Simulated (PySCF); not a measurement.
Bi(F)2(Et) (C2H5BiF2), SMILES [Bi]([F])([F])[CH2]C.

Geometry optimised at PBE0-D3(BJ)/def2-SVP. The structure was generated by enumeration; whether it is a known compound was not checked. The def2 effective core potentials stand for the cores of Bi; spin–orbit coupling is left out. The values are those of a single conformer.

Two levels are set side by side: PBE/def2-TZVP (PySCF) and B3LYP/def2-TZVP (PySCF). Same geometry, gas phase. Differences are taken from unrounded values.

| quantity | B3LYP |
|---|---|
| orbital gap (eV) | 5.54 |
| highest occupied level (eV) | -7.30 |
| lowest empty level (eV) | -1.76 |
| dipole moment (D) | 4.44 |
| mean polarisability (bohr³) | 66.1 |

Q: What does PBE give, and how far is it from B3LYP? (The exact figures need the calculation; the answer reports its results.)

A: 
| quantity | PBE | PBE minus B3LYP |
|---|---|---|
| orbital gap (eV) | 4.11 | -1.43 |
| highest occupied level (eV) | -6.33 | 0.97 |
| lowest empty level (eV) | -2.22 | -0.46 |
| dipole moment (D) | 4.13 | -0.31 |
| mean polarisability (bohr³) | 68.0 | 1.8 |

PBE's occupied levels lie high since its potential decays too fast outside the molecule; exact exchange lowers them and widens the gap. Differences between two approximate levels are no errors against the true value.

Rough cost on one machine, each run with all the roots and properties that it gave: B3LYP against PBE within a factor of 2.
